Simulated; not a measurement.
All-electron atom: Fr I in [Rn] 7p1 (not the ground configuration). Calculated with a radial shooting solver on a logarithmic mesh with Libxc functionals: scalar-relativistic Kohn-Sham, LDA (Slater exchange, Perdew-Wang correlation), spin-unpolarised, spherical densities, point nucleus.

Unscreened Slater integrals over Kohn-Sham orbitals (cm^-1).

| integral | value |
|---|---|
| F0(7p,7p) | 25155 |
| F2(7p,7p) | 13649 |
| F0(7p,6p) | 32147 |
| F2(7p,6p) | 5651.7 |
| G0(7p,6p) | 943.48 |
| G2(7p,6p) | 1250.0 |
| F0(7p,6s) | 32555 |
| G1(7p,6s) | 1679.4 |
| F0(7p,5d) | 33109 |
| F2(7p,5d) | 2328.9 |
| G1(7p,5d) | 499.78 |
| G3(7p,5d) | 481.51 |
| F0(6p,6p) | 88198 |
| F2(6p,6p) | 47738 |
| F0(6p,6s) | 97686 |
| G1(6p,6s) | 59881 |
| F0(6p,5d) | 108870 |
| F2(6p,5d) | 34573 |
| G1(6p,5d) | 11230 |
| G3(6p,5d) | 10205 |
| F0(6s,6s) | 112450 |
| F0(6s,5d) | 133030 |
| G2(6s,5d) | 24712 |
| F0(5d,5d) | 190960 |
| F2(5d,5d) | 100880 |
| F4(5d,5d) | 68200 |

Derived for the open shells (J is the average intra-shell exchange parameter used in DFT+U). 7p: J = F2/5 = 2730 cm^-1.

The run behind this took 0.18 s (wall time) on one thread (processor not recorded).
